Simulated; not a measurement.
`C[Si]1([AlH2])CC1`, relaxed with RKS PBE0-D4/def2-TZVP in the Gaussian-basis code of the program from a PBE-D4/def2-SVP geometry. The force threshold is 0.005 eV/Å; the program also tests the step.

Charge 0, multiplicity 1.

Start:

```xyz
14

C    -0.973   -0.526    1.719
Si   -0.070    0.203    0.218
Al    0.558    2.488   -0.148
C     1.014   -1.080   -0.720
C    -0.315   -0.822   -1.391
H    -0.408   -0.345    2.656
H    -1.982   -0.084    1.838
H    -1.088   -1.622    1.591
H     1.315    2.802   -1.528
H     0.265    3.676    0.891
H     1.149   -2.047   -0.204
H     1.927   -0.733   -1.231
H    -1.082   -1.614   -1.330
H    -0.311   -0.298   -2.361
```

**Question.** How much energy does the relaxation release, and in how many steps? (An estimate is asked.)

**Answer.** The calculation gave: 1.44 kcal/mol, in 9 steps, 2 of them rejected.

**Question.** Which bonds change most? (An estimate is asked.)

**Answer.** The calculation gave: Si2–C4 from 1.924 to 1.885 Å; Si2–C5 from 1.924 to 1.885 Å; C1–Si2 from 1.897 to 1.877 Å; C4–H12 from 1.103 to 1.084 Å.

**Question.** Give the relaxed structure. (An estimate is asked.)

**Answer.** The calculation gave: 
```xyz
14

C    -0.960   -0.506    1.702
Si   -0.067    0.174    0.198
Al    0.546    2.475   -0.139
C     1.010   -1.082   -0.707
C    -0.319   -0.826   -1.380
H    -0.384   -0.338    2.615
H    -1.938   -0.036    1.829
H    -1.111   -1.582    1.588
H     1.300    2.830   -1.493
H     0.238    3.631    0.909
H     1.137   -2.045   -0.222
H     1.902   -0.747   -1.226
H    -1.055   -1.624   -1.333
H    -0.300   -0.324   -2.341
```

Wall-clock times of runs on this molecule (14 atoms): PBE0-D4/def2-SVP single point, 0.8 s; PBE0-D4/def2-TZVP relaxation, 48 s; PBE0-D4/def2-TZVP vibrational analysis, 2.4 min. They ran on 4 threads of Arm Neoverse V1 (where recorded). Some hosts were shared with other jobs. The program was a development build.
